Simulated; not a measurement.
Program: an electronic-structure code. Geometries: PBE0-D4/def2-TZVP. ΔE: electronic, gas phase. CCSD(T)/CBS adds triple-zeta CCSD(T) − MP2 to the extrapolated MP2 energy (def2 sets, frozen cores). This one scheme is used for every species. Functionals use def2-TZVPP. Elements past krypton have def2 core potentials. For Sn outer-core shells are correlated without core-valence functions, which leaves a few kJ/mol of doubt a bond. One conformer a species, not always the lowest.

Consider the cleavage of the Si–Sn bond: `[CH3][SnH]([AlH2])[SiH3]` + `NB(O)O` → `NB(O)O[SiH3]` + `[CH3][SnH2][AlH2]`.

```json
{"level": "LDA (SPW92)", "ΔE (kJ/mol)": "-41.7"}
{"level": "B97M-V", "ΔE (kJ/mol)": "-67.6"}
{"level": "ωB97X-V", "ΔE (kJ/mol)": "-60.1"}
{"level": "B2PLYP", "ΔE (kJ/mol)": "-61.8"}
{"level": "PBE0", "ΔE (kJ/mol)": "-43.9"}
{"level": "RPA@PBE/def2-TZVPP", "ΔE (kJ/mol)": "-62.5"}
{"level": "HF/def2-QZVPP", "ΔE (kJ/mol)": "-86.6"}
{"level": "MP2/CBS(def2)", "ΔE (kJ/mol)": "-54.4"}
```

(1) What does CCSD(T)/CBS give? (An estimate is asked.)

Largest T1 diagnostic among the species: 0.012.

Results:

(1) The calculation gave: -55.1 kJ/mol. The listed levels differ from it by 13.4, -12.5, -5.0, -6.7, 11.2, -7.4, -31.5, 0.7 kJ/mol.

At CCSD(T), def2-SVP lies +4.4 kJ/mol from the extrapolated value and def2-TZVPP −4.0 kJ/mol. Leaving LDA and LC-ωPBE aside and taking each functional with its dispersion term where it has one, the values, not all of them listed here, spread over 31.1 kJ/mol, from B97M-V to PBE-D4. LDA lies −4.2 kJ/mol from PBE without D4.

CCSD(T)/CBS has its own doubt, a few kJ/mol and more with outer-core shells, so smaller differences from it don't rank the levels.

Wall-clock times of runs on species here (8 to 13 atoms): PBE-D4/def2-TZVPP single point (4 runs), 2.5 to 3.8 s each; CCSD(T)/def2-SVP single point (4 runs), 4.2 to 9 s each; MP2/def2-QZVPP single point (3 runs), 24 to 25 s each; PBE0-D4/def2-TZVP vibrational analysis (4 runs), 2.7 to 3.9 min each. They ran on 2 to 4 threads of various Arm Neoverse and Intel Xeon processors (where recorded). Some hosts were shared with other jobs. The program was a development build.
